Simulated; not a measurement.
Ideal-gas functions of FH4NSeSi (`N[SiH](F)[SeH]`) at 298.15 K and 1 bar, from a frequency run at PBE0-D4/def2-TZVP.

Molar mass 144.08 g/mol, point group C1 (symmetry number 1), electronic degeneracy 1, moments of inertia 76.054, 269.736, 320.795 u Å². Harmonic wavenumbers (cm⁻¹, unscaled): 167, 173, 214, 263, 288, 358, 400, 617, 776, 819, 848, 907, 938, 1569, 2233, 2443, 3617, 3721.

Use S(trans) = R[1.5 ln M + 2.5 ln T − 1.1517]; rotational temperatures θ = 24.2544 K / I; S(rot) = R[ln(√π/σ · √(T³/θAθBθC)) + 1.5]; for each mode x = 1.438777 ν̃/T, S = R[x/(eˣ − 1) − ln(1 − e⁻ˣ)] and H = RT x/(eˣ − 1); 1 cm⁻¹ = 0.0119627 kJ/mol; R = 8.31446 J/(mol·K).

By hand: the entropy, in J/(mol·K).

Translation 170.8. Rotation: θ = 0.3189, 0.0899, 0.0756 K, giving 113.8. Vibration, mode by mode: 10.33, 10.05, 8.41, 6.87, 6.22, 4.73, 4.03, 1.76, 0.95, 0.80, 0.72, 0.57, 0.50, 0.04, 0.00, 0.00, 0.00, 0.00, in all 56.0. Electronic 0.0. Sum 340.6 J/(mol·K).

By hand: H − E and G − E in kJ/mol, counted from the electronic energy.

Zero-point energy ½ × 20351 × 0.0119627 = 121.7; thermal vibration 10.0; translation, rotation and pV give 4 RT = 9.9. H − E = 141.6 kJ/mol, and G − E = 141.6 − 298.15 × 340.6/1000 = 40.1 kJ/mol.

Vibration gives 16 % of the entropy. The sum counts one conformer and one mirror image; others add a mixing term.

Wall times of runs on this molecule (8 atoms): PBE0-D4/def2-TZVP relaxation, 31 s; PBE0-D4/def2-TZVP vibrational analysis, 99 s. They ran on 4 threads (processor not recorded). The program was a development build.
